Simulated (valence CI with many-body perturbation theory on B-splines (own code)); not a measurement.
**Level structure of Bh LXVIII**

Level of theory: configuration interaction combined with many-body perturbation theory (CI+MBPT): four valence electrons over a frozen Dirac-Fock core [Kr], a basis of 7 s, 7 p, 8 d, 6 f, 4 g, 1 h functions for each j, with the one-electron correlation potential Σ1, the two-electron term Σ2, the three-electron term Σ3, Breit, model QED; selected CI, second order for the rest, scaled by the run's own slope (own B-spline code, finite nucleus).

The last digits are not significant, and no measured levels were compared; by estimate large intervals hold to a few tenths of a per cent, small ones and those within an open d or f shell to about a per cent. Excitations out of the core, of the other parity, are not computed and may begin above about 235 eV (a cautious bound); beyond it only levels of the ground parity were kept, without lifetimes.

Levels 1 to 31 of 31, with energies above the lowest level, (4d3/2^4) J=0. "Leading %" is the weight of the configuration and term that name the level; weights of strongly mixed levels are sums over their largest components and can fall short. In the jj column 3d3/2^4 stands for four electrons in 3d with j = 3/2.

```tsv
No.	Configuration	Term	J	E (eV)	Leading %	g	Leading jj
1	4d4	3P	0	0.00	62		4d3/2^4 (100 %)
2	4d4	5D	1	119.91	52	1.490	4d3/2^3 4d5/2 (100 %)
3	4d4	1G	4	128.15	27	1.045	4d3/2^3 4d5/2 (100 %)
4	4d4	1D	2	130.80	22	1.162	4d3/2^3 4d5/2 (99 %)
5	4d4	3F	3	132.61	32	1.082	4d3/2^3 4d5/2 (99 %)
6	4d4	5D	2	245.08	62	1.356	4d3/2^2 4d5/2^2 (99 %)
7	4d4	5D	0	245.70	68		4d3/2^2 4d5/2^2 (100 %)
8	4d4	3H	4	248.01	41	1.125	4d3/2^2 4d5/2^2 (100 %)
9	4d4	5D	3	249.05	46	1.195	4d3/2^2 4d5/2^2 (99 %)
10	4d4	3H	5	251.50	65	1.080	4d3/2^2 4d5/2^2 (100 %)
11	4d4	1I	6	253.81	58	1.059	4d3/2^2 4d5/2^2 (100 %)
12	4d4	3D	1	255.20	48	1.011	4d3/2^2 4d5/2^2 (99 %)
13	4d4	3F	3	256.40	45	1.030	4d3/2^2 4d5/2^2 (100 %)
14	4d4	3G	4	257.64	49	1.030	4d3/2^2 4d5/2^2 (100 %)
15	4d4	3F	2	258.64	35	1.059	4d3/2^2 4d5/2^2 (100 %)
16	4d4	3F	2	266.84	56	0.947	4d3/2^2 4d5/2^2 (99 %)
17	4d4	3F	4	270.12	64	1.163	4d3/2^2 4d5/2^2 (100 %)
18	4d4	1D	2	279.18	56	1.069	4d3/2^2 4d5/2^2 (99 %)
19	4d4	1S	0	291.00	62		4d3/2^2 4d5/2^2 (98 %)
20	4d4	5D	4	373.72	45	1.183	4d3/2 4d5/2^3 (99 %)
21	4d4	5D	3	374.24	40	1.243	4d3/2 4d5/2^3 (100 %)
22	4d4	3D	1	377.60	40	1.093	4d3/2 4d5/2^3 (100 %)
23	4d4	3G	5	379.13	65	1.130	4d3/2 4d5/2^3 (100 %)
24	4d4	3H	6	379.59	57	1.085	4d3/2 4d5/2^3 (100 %)
25	4d4	3F	2	384.10	45	1.043	4d3/2 4d5/2^3 (99 %)
26	4d4	3D	3	385.39	37	1.080	4d3/2 4d5/2^3 (100 %)
27	4d4	1S	0	389.87	60		4d3/2 4d5/2^3 (98 %)
28	4d4	3P	1	394.87	84	1.363	4d3/2 4d5/2^3 (100 %)
29	4d4	3F	3	395.20	61	1.052	4d3/2 4d5/2^3 (100 %)
30	4d4	1G	4	395.41	58	1.049	4d3/2 4d5/2^3 (99 %)
31	4d4	1D	2	397.16	48	1.114	4d3/2 4d5/2^3 (99 %)
```

The ionisation energy to 4d3 2D_3/2 of the next ion comes out as 4888.1 eV (NIST: 4890 ± 40 eV (theoretical)). All 31 levels together are meant to be complete up to 234.89 eV.

Timing: the calculation behind this took 44 s on one thread of Intel Xeon at 2.3 GHz. The host was shared, so the time is rough.
